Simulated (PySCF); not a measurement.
Unrelated species, one level of theory. Computed with PySCF, TDDFT PBE0/def2-SVPD, vertical, gas phase, core orbitals frozen in the response. Geometries: PBE0-D3(BJ)/def2-SVP; one conformer of each isolated species. Triplets are in the Tamm–Dancoff approximation. Atoms past krypton carry core potentials; spin–orbit coupling is left out.

Task: Rank by computed lowest triplet energy, lowest first.
A. `COCCOC(=O)OCF`
B. `C#[C][Mg][CH3]`
C. `[H][Ga]([H])([H])<-[Sb]([CH3])([CH3])[CH3]`
D. `O=C(O)[C@@H]1CO1`

Result: B (4.59 eV), D (5.08 eV), C (5.42 eV), A (6.60 eV).

```csv
SMILES,T1 (eV),α (au),LUMO (eV),first f ≥ 0.01 (nm),HOMO (eV),S1 mainly
C#[C][Mg][CH3],4.59,60.0,-0.51,218,-7.34,H-2/H-1→L+1/L+2 (≥76%)
O=C(O)[C@@H]1CO1,5.08,45.8,-0.58,166,-8.30,H→L (86%)
[H][Ga]([H])([H])<-[Sb]([CH3])([CH3])[CH3],5.42,120.9,-0.06,199,-7.34,H→L/L+1 (≥88%)
COCCOC(=O)OCF,6.60,79.1,0.41,173,-7.79,H-1→L (56%)
```

H and L stand for HOMO and LUMO. A slash joins orbitals within 0.01 eV of each other, whose weights are summed (≥ marks a lower bound).

- `C#[C][Mg][CH3]`: Löwdin shares by element: HOMO carbon 55% or more, magnesium 17%, hydrogen 16% or more; LUMO magnesium 73%, carbon 17% or more.
- `O=C(O)[C@@H]1CO1`: Löwdin shares by element: HOMO oxygen 78%, carbon 7% or more (atoms not listed hold the other 15%); LUMO carbon 43% or more, oxygen 38% or more (atoms not listed hold the other 19%).
- `[H][Ga]([H])([H])<-[Sb]([CH3])([CH3])[CH3]`: Löwdin shares by element: HOMO antimony 37%, gallium 21%, carbon 16% or more (atoms not listed hold the other 26%); LUMO (one of a set within 0.03 eV) antimony 32%, carbon 25% or more, gallium 13% (atoms not listed hold the other 31%).
- `COCCOC(=O)OCF`: Löwdin shares by element: HOMO oxygen 57% or more, carbon 21% or more, hydrogen 5% or more (atoms not listed hold the other 17%); LUMO oxygen 42% or more, carbon 30% or more (atoms not listed hold the other 29%).

Run times: 4 timed runs behind this (TDDFT PBE0/def2-SVPD; inputs of 8 to 19 atoms) needed 11 s to 7.5 min of wall time each, on one thread of Arm Neoverse V1 (where recorded). Some hosts were shared, so the times are rough.
